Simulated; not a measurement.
Program: an electronic-structure code. Geometries: PBE0-D4/def2-TZVP. ΔE: electronic, gas phase. CBS: MP2 limit from def2 TZ/QZ plus the TZ coupled-cluster correction, frozen cores. This one scheme is used for every species. Functionals use def2-TZVPP. For Br outer-core shells are correlated without core-valence functions, which leaves a few kJ/mol of doubt a bond. Scalar relativity is left out up to krypton. One conformer a species, not always the lowest.

Reaction (hydrogenolysis of the Al–N bond): `[CH3][Al]([NH2])[Br]` + H₂ → `[CH3][AlH][Br]` + NH₃

```
  level  ΔE (kJ/mol)
ωB97X-V         76.1
 B2PLYP         78.0
```

Task: What does CCSD(T)/CBS give? (An estimate is asked.)

Result: Computed: +79.9 kJ/mol. The listed levels differ from it by -3.8, -1.9 kJ/mol.

Largest T1 diagnostic among the species: 0.008.

At CCSD(T), def2-SVP lies −7.6 kJ/mol from the extrapolated value and def2-TZVPP −1.3 kJ/mol. Leaving LDA and LC-ωPBE aside and taking each functional with its dispersion term where it has one, the values, not all of them listed here, spread over 16.4 kJ/mol, from B97M-V to r2SCAN-D4. LDA lies +6.7 kJ/mol from PBE without D4. The D4 term adds +7.2 kJ/mol with B3LYP and +4.0 kJ/mol with PBE0; it sums over pairs of atoms, weighted by their polarisabilities, and B3LYP, whose exchange is more repulsive, gets the larger term.

B3LYP here is the variant with VWN-RPA as its local correlation; programs differ in this.

CCSD(T)/CBS has its own doubt, a few kJ/mol and more with outer-core shells, so smaller differences from it don't rank the levels.

Wall times of runs on species here (2 to 9 atoms): PBE0-D4/def2-TZVPP single point (4 runs), 0.05 to 2 s each; PBE0-D4/def2-TZVP vibrational analysis (4 runs), 0.15 to 62 s each. They ran on 2 to 4 threads of AMD EPYC 7R13 (where recorded). Some hosts were shared, so the times are rough. The program was a development build.
